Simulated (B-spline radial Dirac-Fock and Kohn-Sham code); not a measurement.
Dipole and non-dipole photoemission parameters of Rf³⁺ 4p3/2

System: the Rf³⁺ ion, configuration [Rn] 5f14 7s1 (predicted ground configuration); threshold 1585.3 eV (orbital energy of the model). Model: Dirac-Hartree-Slater photoionisation with a Latter tail; cross sections with all multipoles, angular parameters from the dipole term and its interference with E2. Program: a radial atomic solver.

Input of the calculation (task.json; shells as n, l, electrons):

```json
{"items": [{
  "Z": 104,
  "q": 3,
  "cfg": [[1, 0, 2], [2, 0, 2], [2, 1, 6], [3, 0, 2], [3, 1, 6], [3, 2, 10], [4, 0, 2], [4, 1, 6], [4, 2, 10], [4, 3, 14], [5, 0, 2], [5, 1, 6], [5, 2, 10], [5, 3, 14], [6, 0, 2], [6, 1, 6], [7, 0, 1]],
  "A": 267,
  "rrms": 5.9532,
  "do": "xps",
  "hv": [53.4, 61.6, 82.5, 91.3, 93.2, 98.3, 155.0, 200, 245.0, 300, 400, 509.0, 577.0, 600, 715.0, 727.0, 1190.0, 1486.9, 2060.0, 2300.0, 2700.0, 3500.0, 4000, 4510.0, 4930.0, 5190.0, 5414.7, 6460.0, 6540.0, 15000]
}]}
```

Launch: `python xray2_run.py task.json out`

For linearly polarised light dσ/dΩ = σ/(4π) [1 + β P₂(cos θ) + (δ + γ cos²θ) sin θ cos φ], with θ from the polarisation vector and φ the angle between the beam and the projection of the electron momentum on the plane normal to the polarisation.

```tsv
hν (eV)	σ (kb)	β	γ	δ
2060	83.8	0.516	0.308	0.121
2300	72.4	0.737	0.413	0.078
2700	57.8	0.972	0.440	0.038
3500	38.8	1.231	0.325	0.005
4000	31.1	1.329	0.234	-0.002
4510	25.2	1.403	0.150	-0.004
4930	21.6	1.452	0.092	-0.004
5190	19.7	1.477	0.062	-0.003
5414.7	18.2	1.498	0.038	-0.002
6460	?	?	?	?
6540	12.9	1.576	-0.038	0.004
15000	2.25	1.762	0.399	0.047
```

**Question.** Give the values at 6460 eV.

**Answer.** σ = 13.2 kb, β = 1.571, γ = -0.035, δ = 0.004.
